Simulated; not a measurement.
Reactions of Ge2H12Si3 (`[GeH3][SiH2][SiH2][SiH2][GeH3]`).

Calculated with an electronic-structure code (gas phase, PBE0-D4/def2-TZVP geometries, no zero-point term in ΔE). CCSD(T)/CBS is the MP2 limit (def2-TZVPP, def2-QZVPP) plus CCSD(T) − MP2 in def2-TZVPP, frozen cores. This one scheme is used for every species. Functionals use def2-TZVPP. For Ge outer-core shells are correlated without core-valence functions, which leaves a few kJ/mol of doubt a bond. Scalar relativity is left out up to krypton. Each species was taken in one conformer, which may not be the lowest.

```tsv
reaction	ωB97X-V (kJ/mol)	PBE-D4 (kJ/mol)	HF/CBS(def2) (kJ/mol)
`[GeH3][SiH2][SiH2][SiH2][GeH3]` + `C=C(N)O` → `C=C(N)[O][GeH3]` + `[SiH3][SiH2][SiH2][GeH3]`	2	19	-20
`[GeH3][SiH2][SiH2][SiH2][GeH3]` + `C[S][GeH2][SiH3]` → `[SiH3][GeH2][SiH2][SiH2][GeH3]` + `CS[SiH2][GeH3]`	-23	-22	-23
`[GeH3][SiH2][SiH2][SiH2][GeH3]` + `F[SiH](F)S` → `F[SiH](F)[S][GeH3]` + `[SiH3][SiH2][SiH2][GeH3]`	-29	-20	-46
`[GeH3][SiH2][SiH2][SiH2][GeH3]` + `[SiH3]C1=CC1` → `[GeH3][C]1=CC1` + `[SiH3][SiH2][SiH2][SiH2][GeH3]`	30	30	32
`[GeH3][SiH2][SiH2][SiH2][GeH3]` + HCl → `Cl[SiH2][SiH2][GeH3]` + `[SiH3][GeH3]`	-76	-59	-108
`[GeH3][SiH2][SiH2][SiH2][GeH3]` + trisilane → `[SiH3][SiH2][SiH2][SiH2][GeH3]` + `[SiH3][SiH2][GeH3]`	0	0	0
`[GeH3][SiH2][SiH2][SiH2][GeH3]` + `CCN[SiH3]` → `CC[NH][GeH3]` + `[SiH3][SiH2][SiH2][SiH2][GeH3]`	59	56	65
`[GeH3][SiH2][SiH2][SiH2][GeH3]` + `O[SiH](O)O` → `O[SiH](O)[O][GeH3]` + `[SiH3][SiH2][SiH2][GeH3]`	-15	6	-46
```

Q: Give the CCSD(T)/CBS values in the same order. (Best estimate.)

A: the program gave: 5, -26, -26, 32, -72, 1, 61, -8 kJ/mol.

Largest T1 diagnostic: 0.013, for `[SiH3][SiH2][SiH2][SiH2][GeH3]`.

Wall times of runs on species here (2 to 14 atoms): CCSD(T)/def2-QZVPP single point, 0.95 s on 2 threads; PBE0-D4/def2-TZVP vibrational analysis (12 runs), 1.5 s to 5 min each on 2 to 8 threads, plus one NVIDIA H100 GPU for one of the runs. They ran on various AMD EPYC, Arm Neoverse and Intel Xeon processors (where recorded). Some hosts and some GPUs were shared with other jobs. The program was a development build.
